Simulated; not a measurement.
Values are calculated unless marked as measured or tabulated.
Kinetic energies: the exact non-interacting value of the Kohn-Sham orbitals and orbital-free approximations, in hartree. Species: Te4+ [Kr] 4d10 5s2; Zr38+ [He]; Bi [Hg] 6p3; Sb [Kr] 4d10 5s2 5p3. Code: a radial shooting solver on a logarithmic mesh with Libxc functionals. Model: non-relativistic Kohn-Sham, PBE, spin-polarised, spherical densities, point nucleus. Every spin shell is full or empty, so the densities are truly spherical. Functionals are evaluated on that one density, not self-consistently.

[
 {"functional": "exact", "Te4+": "6608.06", "Zr38+": "1574.60", "Bi": "20094.7", "Sb": "6313.03"},
 {"functional": "Thomas-Fermi", "Te4+": "6262.1", "Zr38+": "1443.7", "Bi": "19180", "Sb": "5981.1"},
 {"functional": "von Weizsacker", "Te4+": "2713.5", "Zr38+": "1574.6", "Bi": "7025.5", "Sb": "2606.3"},
 {"functional": "TF + vW", "Te4+": "8975.6", "Zr38+": "3018.3", "Bi": "26205", "Sb": "8587.4"},
 {"functional": "LC94", "Te4+": "6612.6", "Zr38+": "1610.6", "Bi": "20101", "Sb": "6317.7"},
 {"functional": "APBEK", "Te4+": "6616.0", "Zr38+": "1608.2", "Bi": "20106", "Sb": "6321.0"},
 {"functional": "revAPBEK", "Te4+": "6627.5", "Zr38+": "1622.2", "Bi": "20133", "Sb": "6332.1"},
 {"functional": "Perdew 92", "Te4+": "6564.2", "Zr38+": "1619.0", "Bi": "19962", "Sb": "6271.3"},
 {"functional": "Thakkar", "Te4+": "6569.5", "Zr38+": "1613.7", "Bi": "19938", "Sb": "6276.9"},
 {"functional": "Pearson", "Te4+": "6548.0", "Zr38+": "1538.6", "Bi": "19930", "Sb": "6255.8"},
 {"functional": "LKT", "Te4+": "7858.7", "Zr38+": "2561.4", "Bi": "23249", "Sb": "7515.2"},
 {"functional": "PG1", "Te4+": "7590.1", "Zr38+": "2446.2", "Bi": "22553", "Sb": "7257.2"},
 {"functional": "DePristo-Kress", "Te4+": "6601.6", "Zr38+": "1621.7", "Bi": "20057", "Sb": "6307.3"},
 {"functional": "Ernzerhof", "Te4+": "6581.6", "Zr38+": "1680.9", "Bi": "20002", "Sb": "6288.0"}
]

Timing: 4 timed runs behind this took 0.09 to 0.46 s of wall time each, on one thread (processor not recorded).
